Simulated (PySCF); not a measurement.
C2H9GaO, neutral, multiplicity 1.

```xyz
13

Ga    -0.2348     0.2285     0.2373
H     -1.2593    -0.0281     1.4316
C      1.6782     0.5737     0.7117
H      2.0171    -0.0138     1.5819
H      1.8131     1.6370     0.9745
H      2.3545     0.3679    -0.1358
C     -0.9236     0.8186    -1.5317
H     -1.1899     1.8889    -1.4978
H     -1.8292     0.2635    -1.8241
H     -0.1656     0.6898    -2.3212
O      0.0658    -1.9531    -0.1508
H     -0.4948    -2.4454     0.4672
H      0.9773    -2.1737     0.0935
```
Charge 0, spin multiplicity 1.

The structure is a stationary point at B3LYP-D3(BJ)/def2-SVP. The structure was generated by enumeration; whether it is a known compound was not checked.

Calculation: PBE0/pcSseg-1 (PySCF). Non-relativistic, no solvent.

Computed absolute GIAO shielding of each atom: isotropic value and principal components (ppm):
```csv
atom,σ(iso),σ11,σ22,σ33,span
Ga1,1295.9,1180.1,1320.9,1386.7,206.6
H2,26.1,20.1,22.3,36.0,16.0
C3,189.4,178.7,192.4,197.1,18.5
H4,31.6,27.1,28.7,38.9,11.8
H5,31.4,26.8,28.1,39.5,12.7
H6,31.5,27.3,29.0,38.2,10.9
C7,189.5,179.4,191.4,197.6,18.3
H8,31.6,27.1,28.2,39.6,12.5
H9,31.2,26.6,28.4,38.7,12.1
H10,31.3,26.7,29.1,38.2,11.5
O11,312.4,276.2,308.5,352.5,76.3
H12,29.0,20.7,24.1,42.3,21.6
H13,29.6,21.0,26.3,41.4,20.3
```
